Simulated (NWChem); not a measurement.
|  | SMILES | formula | geometry optimised at |
|---|---|---|---|
| A | OC1CCCC1 | C5H10O | PBE0/def2-SVP |
| B | O=C=[N][AlH][OH] | CH2AlNO2 | PBE0/def2-SVP |
| C | [Br][SbH2] | SbH2Br | PBE0/def2-SVP |
| D | C#C[SiH2]C | C3H6Si | PBE-D3(BJ)/def2-SVP |

**Question.** Rank by dipole moment, lowest first, as NWChem gives it at B3LYP/def2-TZVP; def2 core potentials past Kr. Flexible species stand in one conformer each, which need not be the lowest.

**Answer.** D (0.75 D), A (1.74 D), C (2.43 D), B (3.34 D)
